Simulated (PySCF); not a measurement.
PySCF job for Cr(OH)3 (CrH3O3), SMILES [OH][Cr]([OH])[OH] (connectivity only; charge and spin as stated), neutral, multiplicity 4, PBE/def2-TZVPD. Geometry optimised at PBE0-D3(BJ)/def2-SVP. The multiplicity is an assumed one; other spin states were not compared. The values are those of a single conformer.

```python
import numpy as np
from pyscf import gto, scf, dft, lo
from pyscf.data import radii
from pyscf.prop.polarizability import uks as pol

mol = gto.M(
    atom='''
    Cr    0.03530179    0.00678675   -0.00000000
    O     0.07224376    0.87417382    1.52780588
    H    -0.74316607    1.05014635    2.01275009
    O     0.07224376    0.87417388   -1.52780583
    H    -0.74316607    1.05014644   -2.01275004
    O    -0.14546881   -1.74427081   -0.00000004
    H     0.64693956   -2.29579005   -0.00000005
    ''',
    basis='def2-TZVPD',
    charge=0,
    spin=3,
    max_memory=1600,
    verbose=4,
)
mf = dft.UKS(mol, xc='pbe').density_fit(auxbasis='def2-universal-jkfit')
mf.grids.level = 3
mf.conv_tol = 1e-10
mf.max_cycle = 100
mf.kernel()
fine, coarse = mf.grids, dft.Grids(mol).set(level=1).build(with_non0tab=True)
for _ in range(3):  # follow internal instabilities
    mf.grids = coarse
    mo, _, stable, _ = mf.stability(return_status=True, nroots=4)
    mf.grids = fine
    if stable:
        break
    mf.kernel(mf.make_rdm1(mo, mf.mo_occ))
mf.analyze()

# [left out here: the lines that compute and print the populations, bond orders and multipoles]
```

Log of the run:

```
PySCF version 2.14.0

[INPUT] verbose = 4
[INPUT] num. atoms = 7
[INPUT] num. electrons = 51
[INPUT] charge = 0
[INPUT] spin (= nelec alpha-beta = 2S) = 3
[INPUT] symmetry False subgroup None
[INPUT] Mole.unit = angstrom
[INPUT] Symbol           X                Y                Z      unit          X                Y                Z       unit  Magmom
[INPUT]  1 Cr     0.035301790000   0.006786750000   0.000000000000 AA    0.066710714807   0.012825098776   0.000000000000 Bohr   0.0
[INPUT]  2 O      0.072243760000   0.874173820000   1.527805880000 AA    0.136520920609   1.651949105065   2.887134684700 Bohr   0.0
[INPUT]  3 H     -0.743166070000   1.050146350000   2.012750090000 AA   -1.404380337369   1.984488992212   3.803546427294 Bohr   0.0
[INPUT]  4 O      0.072243760000   0.874173880000  -1.527805830000 AA    0.136520920609   1.651949218448  -2.887134590214 Bohr   0.0
[INPUT]  5 H     -0.743166070000   1.050146440000  -2.012750040000 AA   -1.404380337369   1.984489162287  -3.803546332807 Bohr   0.0
[INPUT]  6 O     -0.145468810000  -1.744270810000  -0.000000040000 AA   -0.274896210566  -3.296194117973  -0.000000075589 Bohr   0.0
[INPUT]  7 H      0.646939560000  -2.295790050000  -0.000000050000 AA    1.222538587547  -4.338414434002  -0.000000094486 Bohr   0.0

nuclear repulsion = 243.322218974897
number of shells = 73
number of NR pGTOs = 293
number of NR cGTOs = 195
basis = def2-TZVPD
ecp = {}


[settings echo left out]
init E= -1271.66779434544
  alpha nocc = 27  HOMO = -0.327793444116011  LUMO = -0.272463168095389
  beta  nocc = 24  HOMO = -0.43955056583028  LUMO = -0.339123529626945

WARN: HOMO -0.327793444116011 >= LUMO -0.339123529626945

cycle= 1 E= -1271.34596315343  delta_E= 0.322  |g|= 0.972  |ddm|= 2.14
  alpha nocc = 27  HOMO = 0.0190203783114278  LUMO = 0.0472796325170068
  beta  nocc = 24  HOMO = -0.071501917630218  LUMO = -0.010683563944362

WARN: HOMO 0.0190203783114278 >= LUMO -0.010683563944362

cycle= 2 E= -1266.98260844095  delta_E= 4.36  |g|= 2.95  |ddm|= 8.59
  alpha nocc = 27  HOMO = -0.283087001853612  LUMO = -0.201457533074013
  beta  nocc = 24  HOMO = -0.305015113153374  LUMO = -0.283619798900587

WARN: HOMO -0.283087001853612 >= LUMO -0.283619798900587

cycle= 3 E= -1267.24198705223  delta_E= -0.259  |g|= 4.02  |ddm|=  8.6
  alpha nocc = 27  HOMO = -0.305709324096037  LUMO = -0.190526694418568
  beta  nocc = 24  HOMO = -0.307274884790809  LUMO = -0.266406977829839
  HOMO = -0.305709324096  LUMO = -0.26640697783  gap/eV = 1.06947
cycle= 4 E= -1270.9377340135  delta_E= -3.7  |g|= 1.63  |ddm|= 1.01
  alpha nocc = 27  HOMO = -0.280258945937733  LUMO = -0.152444521427661
  beta  nocc = 24  HOMO = -0.300577935460988  LUMO = -0.217019278086311
  HOMO = -0.280258945938  LUMO = -0.217019278086  gap/eV = 1.72084
cycle= 5 E= -1271.44756980396  delta_E= -0.51  |g|= 0.909  |ddm|= 0.269
  alpha nocc = 27  HOMO = -0.219768425093905  LUMO = -0.0946311566900985
  beta  nocc = 24  HOMO = -0.255841390712235  LUMO = -0.151713114861454
  HOMO = -0.219768425094  LUMO = -0.151713114861  gap/eV = 1.85188
cycle= 6 E= -1271.51660401597  delta_E= -0.069  |g|= 0.709  |ddm|= 0.459
  alpha nocc = 27  HOMO = -0.19751093354738  LUMO = -0.0651450806153722
  beta  nocc = 24  HOMO = -0.278605601685797  LUMO = -0.116539360512577
  HOMO = -0.197510933547  LUMO = -0.116539360513  gap/eV = 2.20335
cycle= 7 E= -1271.70426649307  delta_E= -0.188  |g|= 0.0779  |ddm|= 0.409
  alpha nocc = 27  HOMO = -0.186005391274472  LUMO = -0.0543047337458554
  beta  nocc = 24  HOMO = -0.266368992736632  LUMO = -0.104702778541784
  HOMO = -0.186005391274  LUMO = -0.104702778542  gap/eV = 2.21236
cycle= 8 E= -1271.7063248474  delta_E= -0.00206  |g|= 0.0201  |ddm|= 0.0556
  alpha nocc = 27  HOMO = -0.188795876579023  LUMO = -0.0571367927968578
  beta  nocc = 24  HOMO = -0.26706948475803  LUMO = -0.107136409076613
  HOMO = -0.188795876579  LUMO = -0.107136409077  gap/eV = 2.22207
cycle= 9 E= -1271.70649831006  delta_E= -0.000173  |g|= 0.00658  |ddm|= 0.0201
  alpha nocc = 27  HOMO = -0.188718439286384  LUMO = -0.0570622290012451
  beta  nocc = 24  HOMO = -0.26738937507475  LUMO = -0.106971270678352
  HOMO = -0.188718439286  LUMO = -0.106971270678  gap/eV = 2.22445
cycle= 10 E= -1271.70651414247  delta_E= -1.58e-05  |g|= 0.00267  |ddm|= 0.006
  alpha nocc = 27  HOMO = -0.189112616023047  LUMO = -0.0574567493355396
  beta  nocc = 24  HOMO = -0.267534499554583  LUMO = -0.107363769436797
  HOMO = -0.189112616023  LUMO = -0.107363769437  gap/eV = 2.22450
cycle= 11 E= -1271.70651652639  delta_E= -2.38e-06  |g|= 0.000513  |ddm|= 0.00189
  alpha nocc = 27  HOMO = -0.189100242982636  LUMO = -0.0574425980435736
  beta  nocc = 24  HOMO = -0.267489848214294  LUMO = -0.107361248771198
  HOMO = -0.189100242983  LUMO = -0.107361248771  gap/eV = 2.22423
cycle= 12 E= -1271.70651660817  delta_E= -8.18e-08  |g|= 0.000215  |ddm|= 0.000498
  alpha nocc = 27  HOMO = -0.189094284979535  LUMO = -0.0574399432625747
[...]
pop of  0 Cr 4f+1      0.00006 | 0.00006
pop of  0 Cr 4f+2      0.00013 | 0.00015
pop of  0 Cr 4f+3      0.00005 | 0.00006
pop of  1 O 1s        0.99997 | 0.99997
pop of  1 O 2s        0.86248 | 0.85668
pop of  1 O 3s        0.00285 | 0.00184
pop of  1 O 4s        0.00030 | 0.00024
pop of  1 O 5s        0.00026 | 0.00007
pop of  1 O 6s        0.00011 | 0.00002
pop of  1 O 2px       0.80890 | 0.79228
pop of  1 O 2py       0.86046 | 0.89300
pop of  1 O 2pz       0.79595 | 0.82101
pop of  1 O 3px       0.00312 | 0.00184
pop of  1 O 3py       0.00311 | 0.00267
pop of  1 O 3pz       0.00285 | 0.00198
pop of  1 O 4px       0.00018 | 0.00017
pop of  1 O 4py       0.00026 | 0.00020
pop of  1 O 4pz       0.00038 | 0.00028
pop of  1 O 5px       0.00026 | 0.00014
pop of  1 O 5py       0.00032 | 0.00027
pop of  1 O 5pz       0.00032 | 0.00022
pop of  1 O 3dxy      0.00088 | 0.00093
pop of  1 O 3dyz      0.00041 | 0.00036
pop of  1 O 3dz^2     0.00056 | 0.00054
pop of  1 O 3dxz      0.00149 | 0.00148
pop of  1 O 3dx2-y2    0.00154 | 0.00152
pop of  1 O 4dxy      0.00025 | 0.00023
pop of  1 O 4dyz      0.00027 | 0.00013
pop of  1 O 4dz^2     0.00027 | 0.00020
pop of  1 O 4dxz      0.00036 | 0.00027
pop of  1 O 4dx2-y2    0.00027 | 0.00023
pop of  1 O 5dxy      0.00014 | 0.00009
pop of  1 O 5dyz      0.00030 | 0.00017
pop of  1 O 5dz^2     0.00029 | 0.00021
pop of  1 O 5dxz      0.00038 | 0.00025
pop of  1 O 5dx2-y2    0.00015 | 0.00011
pop of  1 O 4f-3      0.00003 | 0.00003
pop of  1 O 4f-2      0.00006 | 0.00006
pop of  1 O 4f-1      0.00003 | 0.00003
pop of  1 O 4f+0      0.00006 | 0.00006
pop of  1 O 4f+1      0.00003 | 0.00003
pop of  1 O 4f+2      0.00014 | 0.00013
pop of  1 O 4f+3      0.00005 | 0.00005
pop of  2 H 1s        0.32731 | 0.31098
pop of  2 H 2s        0.00367 | 0.00354
pop of  2 H 3s        0.00301 | 0.00299
pop of  2 H 2px       0.00132 | 0.00093
pop of  2 H 2py       0.00167 | 0.00163
pop of  2 H 2pz       0.00134 | 0.00119
pop of  2 H 3px       0.00078 | 0.00018
pop of  2 H 3py       0.00028 | 0.00021
pop of  2 H 3pz       0.00038 | 0.00023
pop of  3 O 1s        0.99997 | 0.99997
pop of  3 O 2s        0.86248 | 0.85668
pop of  3 O 3s        0.00285 | 0.00184
pop of  3 O 4s        0.00030 | 0.00024
pop of  3 O 5s        0.00026 | 0.00007
pop of  3 O 6s        0.00011 | 0.00002
pop of  3 O 2px       0.80890 | 0.79228
pop of  3 O 2py       0.86046 | 0.89300
pop of  3 O 2pz       0.79595 | 0.82101
pop of  3 O 3px       0.00312 | 0.00184
pop of  3 O 3py       0.00311 | 0.00267
pop of  3 O 3pz       0.00285 | 0.00198
pop of  3 O 4px       0.00018 | 0.00017
pop of  3 O 4py       0.00026 | 0.00020
pop of  3 O 4pz       0.00038 | 0.00028
pop of  3 O 5px       0.00026 | 0.00014
pop of  3 O 5py       0.00032 | 0.00027
pop of  3 O 5pz       0.00032 | 0.00022
pop of  3 O 3dxy      0.00088 | 0.00093
pop of  3 O 3dyz      0.00041 | 0.00036
pop of  3 O 3dz^2     0.00056 | 0.00054
pop of  3 O 3dxz      0.00149 | 0.00148
pop of  3 O 3dx2-y2    0.00154 | 0.00152
pop of  3 O 4dxy      0.00025 | 0.00023
pop of  3 O 4dyz      0.00027 | 0.00013
pop of  3 O 4dz^2     0.00027 | 0.00020
pop of  3 O 4dxz      0.00036 | 0.00027
pop of  3 O 4dx2-y2    0.00027 | 0.00023
pop of  3 O 5dxy      0.00014 | 0.00009
pop of  3 O 5dyz      0.00030 | 0.00017
pop of  3 O 5dz^2     0.00029 | 0.00021
pop of  3 O 5dxz      0.00038 | 0.00025
pop of  3 O 5dx2-y2    0.00015 | 0.00011
pop of  3 O 4f-3      0.00003 | 0.00003
pop of  3 O 4f-2      0.00006 | 0.00006
pop of  3 O 4f-1      0.00003 | 0.00003
pop of  3 O 4f+0      0.00006 | 0.00006
pop of  3 O 4f+1      0.00003 | 0.00003
pop of  3 O 4f+2      0.00014 | 0.00013
pop of  3 O 4f+3      0.00005 | 0.00005
pop of  4 H 1s        0.32731 | 0.31098
pop of  4 H 2s        0.00367 | 0.00354
pop of  4 H 3s        0.00301 | 0.00299
pop of  4 H 2px       0.00132 | 0.00093
pop of  4 H 2py       0.00167 | 0.00163
pop of  4 H 2pz       0.00134 | 0.00119
pop of  4 H 3px       0.00078 | 0.00018
pop of  4 H 3py       0.00028 | 0.00021
pop of  4 H 3pz       0.00038 | 0.00023
pop of  5 O 1s        0.99997 | 0.99997
pop of  5 O 2s        0.86360 | 0.85762
pop of  5 O 3s        0.00279 | 0.00184
pop of  5 O 4s        0.00028 | 0.00024
pop of  5 O 5s        0.00023 | 0.00006
pop of  5 O 6s        0.00010 | 0.00002
pop of  5 O 2px       0.81578 | 0.79938
pop of  5 O 2py       0.77173 | 0.79469
pop of  5 O 2pz       0.88005 | 0.91065
pop of  5 O 3px       0.00307 | 0.00185
pop of  5 O 3py       0.00266 | 0.00171
pop of  5 O 3pz       0.00331 | 0.00302
pop of  5 O 4px       0.00019 | 0.00017
pop of  5 O 4py       0.00041 | 0.00031
pop of  5 O 4pz       0.00024 | 0.00018
pop of  5 O 5px       0.00031 | 0.00016
pop of  5 O 5py       0.00032 | 0.00021
pop of  5 O 5pz       0.00033 | 0.00027
pop of  5 O 3dxy      0.00170 | 0.00167
pop of  5 O 3dyz      0.00024 | 0.00021
pop of  5 O 3dz^2     0.00096 | 0.00089
pop of  5 O 3dxz      0.00089 | 0.00091
pop of  5 O 3dx2-y2    0.00126 | 0.00126
pop of  5 O 4dxy      0.00040 | 0.00029
pop of  5 O 4dyz      0.00031 | 0.00022
pop of  5 O 4dz^2     0.00026 | 0.00014
pop of  5 O 4dxz      0.00023 | 0.00022
pop of  5 O 4dx2-y2    0.00026 | 0.00022
pop of  5 O 5dxy      0.00047 | 0.00031
pop of  5 O 5dyz      0.00044 | 0.00034
pop of  5 O 5dz^2     0.00020 | 0.00010
pop of  5 O 5dxz      0.00005 | 0.00003
pop of  5 O 5dx2-y2    0.00013 | 0.00008
pop of  5 O 4f-3      0.00015 | 0.00015
pop of  5 O 4f-2      0.00002 | 0.00002
pop of  5 O 4f-1      0.00005 | 0.00005
pop of  5 O 4f+0      0.00004 | 0.00004
pop of  5 O 4f+1      0.00009 | 0.00008
pop of  5 O 4f+2      0.00000 | 0.00000
pop of  5 O 4f+3      0.00004 | 0.00004
pop of  6 H 1s        0.32801 | 0.31145
pop of  6 H 2s        0.00363 | 0.00352
pop of  6 H 3s        0.00298 | 0.00297
pop of  6 H 2px       0.00137 | 0.00099
pop of  6 H 2py       0.00115 | 0.00102
pop of  6 H 2pz       0.00188 | 0.00176
pop of  6 H 3px       0.00078 | 0.00018
pop of  6 H 3py       0.00030 | 0.00020
pop of  6 H 3pz       0.00034 | 0.00026
In total            27.00000 | 24.00000
 [note: PySCF takes these on meta-Lowdin orbitals]
 ** Mulliken atomic charges   ( Nelec_alpha | Nelec_beta ) **
charge of  0Cr =      1.17929  (    12.92643      9.89428 )
charge of  1O =     -0.73001  (     4.35002      4.37999 )
charge of  2H =      0.33836  (     0.33976      0.32188 )
charge of  3O =     -0.73001  (     4.35002      4.37999 )
charge of  4H =      0.33836  (     0.33976      0.32188 )
charge of  5O =     -0.73319  (     4.35356      4.37963 )
charge of  6H =      0.33722  (     0.34045      0.32233 )
Dipole moment(X, Y, Z, Debye): -1.02926, -0.23954, -0.00001
Mulliken charges [ 1.5649 -0.799   0.2761 -0.799   0.2761 -0.8024  0.2836] spin [ 3.074  -0.0555  0.0321 -0.0555  0.0321 -0.0586  0.0314]
lowdin charges [ 0.8953 -0.307   0.0097 -0.307   0.0097 -0.3096  0.0089] spin [2.8613 0.0231 0.0215 0.0231 0.0215 0.0271 0.0225]
meta_lowdin charges [ 1.1793 -0.73    0.3384 -0.73    0.3384 -0.7332  0.3372] spin [ 3.0321 -0.03    0.0179 -0.03    0.0179 -0.0261  0.0181]
bond order Cr1-O2: Mayer 0.705, Wiberg (Lowdin) 1.553
bond order Cr1-H3: Mayer 0.039, Wiberg (Lowdin) 0.137
bond order O2-H3: Mayer 0.927, Wiberg (Lowdin) 1.324
bond order Cr1-O4: Mayer 0.705, Wiberg (Lowdin) 1.553
bond order O2-O4: Mayer 0.100, Wiberg (Lowdin) 0.168
bond order Cr1-H5: Mayer 0.039, Wiberg (Lowdin) 0.137
bond order O4-H5: Mayer 0.927, Wiberg (Lowdin) 1.324
bond order Cr1-O6: Mayer 0.687, Wiberg (Lowdin) 1.543
bond order O2-O6: Mayer 0.100, Wiberg (Lowdin) 0.169
bond order O4-O6: Mayer 0.100, Wiberg (Lowdin) 0.169
bond order Cr1-H7: Mayer 0.041, Wiberg (Lowdin) 0.139
bond order O6-H7: Mayer 0.917, Wiberg (Lowdin) 1.325
dipole / D [-1.0293 -0.2395 -0.    ] traceless quadrupole (Buckingham) / D A [[ 3.5868 -9.6925 -0.    ]
 [-9.6925 -2.4695 -0.    ]
 [-0.     -0.     -1.1173]]
ESP charges [ 0.8204 -0.6295  0.3635 -0.6295  0.3635 -0.6928  0.4043]
Isotropic polarizability 51.8643354448
Polarizability anisotropy 15.4853978496
 [note: both in bohr^3; this anisotropy is taken from the diagonal elements alone and leaves out xy = -2.16, so the rotation-invariant anisotropy is somewhat larger]
```

The run converged.
